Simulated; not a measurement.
Reactions of C$_{2}$H$_{6}$OSeSi (`C[SiH2][Se]C=O`).

Isolated molecules relaxed with PBE0-D4/def2-TZVP; ΔE leaves out vibrations. CBS: MP2 limit from def2 TZ/QZ plus the TZ coupled-cluster correction, frozen cores. This one scheme is used for every species. DFT in def2-TZVPP. For Se outer-core shells are correlated without core-valence functions, which leaves a few kJ/mol of doubt a bond. Scalar relativity is left out up to krypton. Each species was taken in one conformer, which may not be the lowest.

| reaction | HF/CBS(def2) (kJ/mol) | B2PLYP (kJ/mol) | CCSD/CBS(def2) (kJ/mol) | CCSD(T)/CBS(def2) (kJ/mol) |
| --- | --- | --- | --- | --- |
| `C[SiH2][Se]C=O` + BH₃ → `B[Se]C=O` + `C[SiH3]` | -28 | -38 | -33 | -34 |
| `C[SiH2][Se]C=O` + `CC` → `CC[Se][SiH2]C` + `C=O` | 35 | 54 | 38 | 42 |
| `C[SiH2][Se]C=O` → `CC1(O)[SiH2][Se]1` | 99 | 84 | 69 | 68 |
| `C[SiH2][Se]C=O` + `FCS` → `C[SiH2]SCF` + `O=C[SeH]` | 3 | 4 | 5 | 6 |
| `C[SiH2][Se]C=O` + `C=C` → `C=C[Se][SiH2]C` + `C=O` | 35 | 46 | 36 | 39 |
| `C[SiH2][Se]C=O` + `OCF` → `C[SiH2]C(O)F` + `O=C[SeH]` | 90 | 88 | 91 | 93 |
| `C[SiH2][Se]C=O` + `C[SeH]` → `C[SiH2][Se][Se]C` + `C=O` | -30 | -14 | -27 | -24 |
| `C[SiH2][Se]C=O` + `N[PH][AlH2]` → `C[SiH2]N[PH][AlH2]` + `O=C[SeH]` | -3 | 5 | 6 | 8 |
| `C[SiH2][Se]C=O` + `B[SeH]` → `B[Se][SiH2]C` + `O=C[SeH]` | 0 | 4 | 3 | 4 |
| `C[SiH2][Se]C=O` + `C#N` → `C[SiH2][Se]C#N` + `C=O` | 12 | 28 | 23 | 27 |

Largest T1 diagnostic: 0.016, for `B[Se]C=O`.

Wall times of runs on species here (3 to 15 atoms): PBE0-D4/def2-TZVPP single point (23 runs), 0.3 to 8.5 s each on 2 to 4 threads, plus one NVIDIA H100 GPU for 3 of the runs; PBE0-D4/def2-TZVP vibrational analysis (15 runs), 3.5 s to 4.6 min each on 2 to 4 threads, plus one NVIDIA H100 GPU for one of the runs. They ran on various AMD EPYC and Arm Neoverse processors (where recorded). Some hosts and some GPUs were shared with other jobs. The program was a development build.
